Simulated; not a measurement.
Problem. The mean radii <r> (bohr) of the occupied orbitals of an atom or ion are listed with their occupations. Calculated with a radial shooting solver on a logarithmic mesh with Libxc functionals: Dirac Kohn-Sham, PBE, spin-unpolarised, spherical densities, finite nucleus; Fermi nuclear charge, rms radius of each element as measured or else 0.836 A^(1/3) + 0.57 fm.

orbital  occ.      <r>
1s1/2       2  0.01281
2s1/2       2  0.05290
2p1/2       2  0.04254
2p3/2       4  0.05333
3s1/2       2   0.1380
3p1/2       2   0.1292
3p3/2       4   0.1486
3d3/2       4   0.1278
3d5/2       6   0.1334
4s1/2       2   0.2987
4p1/2       2   0.2961
4p3/2       4   0.3337
4d3/2       4   0.3287
4d5/2       6   0.3397
4f5/2       6   0.3250
4f7/2       8   0.3303
5s1/2       2   0.6140
5p1/2       2   0.6350
5p3/2       4   0.7142
5d3/2       4   0.7878
5d5/2       6   0.8150
6s1/2       2    1.327
6p1/2       2    1.457
6p3/2       4    1.665
5f5/2       6    1.140

Name the element and its charge. Open shells, if any, fill j = l - 1/2 first.

Solution. Z = 96, curium, charge +4: Cm4+ in [Rn] 5f6. The 1s radius gives Z: for a bare nucleus <r> = (2 gamma + 1)/(2Z) with gamma = sqrt(1 - (Z/c)^2), 0.01264 bohr for Z = 96, and screening makes it slightly larger (0.01281 here). The occupations add up to 92, and the charge is Z minus that.

Run time: the run behind this took 0.18 s (wall time) on one thread (processor not recorded).
